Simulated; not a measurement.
The numbers below are computed, except where a source is named.
Species: Br+. Configuration: [Ar] 3d10 4s2 4p4. Level of theory: Dirac Kohn-Sham, PBE, spin-unpolarised, spherical densities, finite nucleus; open shells are shared between the two j in proportion to 2j + 1; Fermi nuclear charge, rms radius 4.1629 fm (a radial shooting solver on a logarithmic mesh with Libxc functionals).

Normalised radial functions P(r) = r R(r) (large component), r in bohr:

r           3p1/2   3d5/2
0.004817   0.0148  0.0001
0.006273   0.0230  0.0002
0.008168   0.0357  0.0004
0.01072    0.0563  0.0008
0.01396    0.0869  0.0016
0.01832    0.1344  0.0035
0.02386    0.2014  0.0073
0.03132    0.2973  0.0151
0.04078    0.4179  0.0301
0.05353    0.5625  0.0593
0.0697     0.6979  0.1106
0.09149    0.7811  0.2006
0.1191     0.7349  0.3383
0.1564     0.4799  0.5408
0.2036     0.0069  0.7860
0.2651    -0.6069  1.0397
0.348     -1.1798  1.2379
0.4532    -1.4469  1.2918
0.5948    -1.3203  1.1676
0.7745    -0.9242  0.9080
1.017     -0.4784  0.5870
1.324     -0.1831  0.3156
1.738     -0.0456  0.1300
2.263     -0.0073  0.0404
2.97      -0.0006  0.0081
3.867     0.0000  0.0010
5.076     0.0000  0.0001
6.609     0.0000  0.0000

3p1/2: eigenvalue -189.26 eV, 1 radial node at r = 0.204 bohr, <r> = 0.557 bohr, 90 % of the charge inside 0.851 bohr. 3d5/2: eigenvalue -77.450 eV, 0 radial nodes, <r> = 0.592 bohr, 90 % of the charge inside 0.975 bohr.

Run time: the run behind this needed 0.09 s of wall time on one thread (processor not recorded).
